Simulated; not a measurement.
Neutral boron, configuration [He] 2s1 2p2 (not the ground configuration). Calculated with a radial shooting solver on a logarithmic mesh with Libxc functionals: non-relativistic Kohn-Sham, LDA (Slater exchange, VWN5 correlation), spin-polarised, spherical densities, point nucleus; open shells are filled with parallel spins first.

Normalised radial functions P(r) = r R(r), r in bohr:

```
   r/bohr * 1s down (the largest magnitude, 1.54, reaches the edge; | marks zero)
  0.01122 |       *
  0.01583 |          *
  0.02233 |              *
  0.03149 |                   *
  0.04478 |                         *
  0.06316 |                                 *
   0.0891 |                                         *
   0.1257 |                                                 *
   0.1773 |                                                      *
   0.2501 |                                                      *
   0.3527 |                                               *
   0.4976 |                                  *
   0.7018 |                   *
     0.99 |       *
    1.396 | *
     1.97 *
    2.779 *
    3.919 *
    5.529 *
    7.799 *
       11 *
```

1s down: eigenvalue -177.74 eV, 0 radial nodes, <r> = 0.331 bohr, 90 % of the charge inside 0.595 bohr.

The calculation behind this needed 0.09 s on one thread (processor not recorded).
